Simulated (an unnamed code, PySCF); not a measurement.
C4H10BClO (SMILES CB(Cl)OC(C)C), singlet, at a GFN2-xTB geometry. Base run: CASSCF(4,6)/STO-3G run with PySCF.

Input for PySCF:
```python
from pyscf import gto, scf, mcscf
import numpy

mol = gto.Mole()
mol.atom = '''
    B     0.15231708    0.54553828    0.94681591
    Cl    0.23143160    1.98460669   -0.07366987
    C     0.42610070    0.69640126    2.50114475
    H     0.32052771   -0.25295804    3.01691134
    H    -0.25968786    1.40754857    2.95612602
    H     1.42990109    1.07187567    2.68778599
    O    -0.13451852   -0.63419835    0.43345731
    C    -0.39343824   -0.94989465   -0.93275793
    C    -1.43558350   -2.06216541   -0.96479808
    C     0.91163950   -1.37372519   -1.59999809
    H    -0.78450759   -0.05518826   -1.43629681
    H    -1.04976941   -2.94461015   -0.46089376
    H    -1.67662518   -2.31424043   -1.99345891
    H    -2.34159750   -1.74111338   -0.45731292
    H     1.63057258   -0.55874092   -1.56166744
    H     1.32969351   -2.23444051   -1.08338453
    H     0.72940735   -1.63424678   -2.63870281
'''
mol.basis = 'sto-3g'
mol.verbose = 4
mol.build()

mf = scf.RHF(mol)
mf.kernel()
mc = mcscf.CASSCF(mf, 6, 4)
mc.fix_spin_(ss=0.0)
mc.kernel()
occ = numpy.linalg.eigvalsh(mc.fcisolver.make_rdm1(mc.ci, mc.ncas, mc.nelecas))[::-1]
ss = mc.fcisolver.spin_square(mc.ci, mc.ncas, mc.nelecas)[0]
print('natural occupations', occ.round(4), ' <S^2>', round(ss, 4))
```

Programs used: unnamed code, PySCF; a row that names a program was run with it.

The base run was repeated with changes; each row names its change, and settings that it needs were set with it.

```
change                                                ΔE vs base (mEh)                      natural occupations  <S^2> of the state
----------------------------------------------------  ----------------  ---------------------------------------  ------------------
base                                                             0.000            1.98 1.97 0.03 0.02 0.00 0.00                0.00
orbitals = fixed (CASCI); correction = SC-NEVPT2                -252.2            2.00 2.00 0.00 0.00 0.00 0.00                0.00
code = unnamed                                                    0.524                                        -                   -
active space = 10 electrons, 8 orbitals                        -29.928  2.00 2.00 1.98 1.98 1.97 0.04 0.02 0.02                0.00
code = unnamed; correction = SC-NEVPT2, all electrons            -260.0                                        -                   -
active space = 6 electrons, 7 orbitals                         -28.440       1.98 1.97 1.97 0.03 0.02 0.02 0.00                0.00
correction = SC-NEVPT2                                          -256.0            1.98 1.97 0.03 0.02 0.00 0.00                0.00
state_average = 2 states                                        21.184                                        -                   -
start = MP2 natural orbitals                                     0.492            1.98 1.97 0.03 0.02 0.00 0.00                0.00
solver = newton                                                  0.491            1.98 1.97 0.03 0.02 0.00 0.00                0.00
active space = 6 electrons, 5 orbitals                          -0.811                 2.00 1.98 1.97 0.03 0.02                0.00
```

Active orbitals are taken around the Fermi level unless the row says otherwise; CASSCF can end in different local minima, and two programs can end on different orbitals. State-averaged rows give the lowest state.
